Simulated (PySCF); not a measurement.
Cl6Ga2, singlet, at a GFN2-xTB geometry (such geometries of metal compounds can be far from the true shape). Base run: SVWN5/6-31G run with PySCF.

PySCF was given this input:
```python
from pyscf import gto, scf, dft

mol = gto.Mole()
mol.atom = '''
    Ga    1.623644    0.000118    0.002171
    Ga   -1.623644   -0.000118   -0.002171
    Cl   -0.000124    1.641645    0.003067
    Cl    2.576549   -0.003268    1.853255
    Cl    2.581495    0.003644   -1.846358
    Cl    0.000124   -1.641645   -0.003067
    Cl   -2.581495   -0.003644    1.846358
    Cl   -2.576549    0.003268   -1.853255
'''
mol.basis = '6-31g'
mol.charge = 0
mol.spin = 0
mol.verbose = 4
mol.build()

mf = dft.RKS(mol)
mf.xc = 'lda,vwn'
mf.kernel()
mf.analyze()
```

The base run was repeated with changes; each row names its change, and settings that it needs were set with it.

| change | ΔE vs base (mEh) | fitting functions |
|---|---|---|
| base | 0.000 | - |
| auxbasis = def2-universal-jfit | -0.774 | 422 |
| auxbasis = autoaux | -0.361 | 1240 |
| auxbasis = default (with mf = mf.density_fit()) | -0.333 | 1014 |
| auxbasis = even-tempered beta=1.6 | -0.179 | 1932 |
| auxbasis = even-tempered beta=2.0 | -0.468 | 1316 |
| auxbasis = cc-pvdz-jkfit | -0.333 | 1014 |
| auxbasis = cc-pvqz-jkfit | -0.295 | 1324 |
| auxbasis = cc-pvtz-jkfit | -0.299 | 1140 |
| auxbasis = def2-universal-jkfit | -0.109 | 1300 |

A fitting set is made for a task (jfit for Coulomb, jkfit for Coulomb and exchange, ri for correlation) and for a family of orbital bases.
